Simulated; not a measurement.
Bk55+, 42 electrons, occupied as [Kr] 4d6.

Method: scalar-relativistic Kohn-Sham, r2SCAN, spin-polarised, spherical densities, finite nucleus; open shells are filled with parallel spins first (spin-orbit coupling, left out, can overturn this in heavy ions); meta-GGA in the generalised Kohn-Sham scheme; Fermi nuclear charge, rms radius 5.82 fm (estimated from 0.836 A^(1/3) + 0.57 fm); computed with a radial shooting solver on a logarithmic mesh with Libxc functionals.

Energy parts (eV):
total: -810347.15
kinetic: 986656.99
electron-nucleus: -1943478.82
Hartree: 157311.25
exchange-correlation: -10836.58

Orbitals (lengths in bohr, moments of r in powers of bohr):
[
 {"orbital": "1s up", "occ.": "1", "eigenvalue (eV)": "-135148.1", "<r^4>": "1.472e-07", "<r>": "0.01260"},
 {"orbital": "1s down", "occ.": "1", "eigenvalue (eV)": "-135148.1", "<r^4>": "1.472e-07", "<r>": "0.01260"},
 {"orbital": "2s up", "occ.": "1", "eigenvalue (eV)": "-28217.57", "<r^4>": "0.00001956", "<r>": "0.05282"},
 {"orbital": "2s down", "occ.": "1", "eigenvalue (eV)": "-28208.17", "<r^4>": "0.00001955", "<r>": "0.05281"},
 {"orbital": "2p up", "occ.": "3", "eigenvalue (eV)": "-23533.99", "<r^4>": "0.00001883", "<r>": "0.04997"},
 {"orbital": "2p down", "occ.": "3", "eigenvalue (eV)": "-23525.92", "<r^4>": "0.00001882", "<r>": "0.04996"},
 {"orbital": "3s up", "occ.": "1", "eigenvalue (eV)": "-9368.893", "<r^4>": "0.0006579", "<r>": "0.1352"},
 {"orbital": "3s down", "occ.": "1", "eigenvalue (eV)": "-9366.667", "<r^4>": "0.0006566", "<r>": "0.1351"},
 {"orbital": "3p up", "occ.": "3", "eigenvalue (eV)": "-8071.030", "<r^4>": "0.0008034", "<r>": "0.1400"},
 {"orbital": "3p down", "occ.": "3", "eigenvalue (eV)": "-8068.150", "<r^4>": "0.0008007", "<r>": "0.1400"},
 {"orbital": "3d up", "occ.": "5", "eigenvalue (eV)": "-7059.283", "<r^4>": "0.0006105", "<r>": "0.1274"},
 {"orbital": "3d down", "occ.": "5", "eigenvalue (eV)": "-7052.569", "<r^4>": "0.0006094", "<r>": "0.1274"},
 {"orbital": "4s up", "occ.": "1", "eigenvalue (eV)": "-4277.127", "<r^4>": "0.009919", "<r>": "0.2740"},
 {"orbital": "4s down", "occ.": "1", "eigenvalue (eV)": "-4256.651", "<r^4>": "0.009954", "<r>": "0.2741"},
 {"orbital": "4p up", "occ.": "3", "eigenvalue (eV)": "-3807.641", "<r^4>": "0.01267", "<r>": "0.2895"},
 {"orbital": "4p down", "occ.": "3", "eigenvalue (eV)": "-3787.663", "<r^4>": "0.01273", "<r>": "0.2898"},
 {"orbital": "4d up", "occ.": "5", "eigenvalue (eV)": "-3402.863", "<r^4>": "0.01316", "<r>": "0.2884"},
 {"orbital": "4d down", "occ.": "1", "eigenvalue (eV)": "-3382.558", "<r^4>": "0.01324", "<r>": "0.2887"}
]

The highest occupied level is 4d down at -3382.6 eV. The spin density at the nucleus is -116.6 e/bohr^3 (1s -13.0, 2s -307.9, 3s 145.5, 4s 58.8). Spin moment in Bohr magnetons: 4. The electron density at the nucleus is 1.054e+07 e/bohr^3 (large components only).

Time and hardware: the run behind this took 0.2 s (wall time) on one thread (processor not recorded).
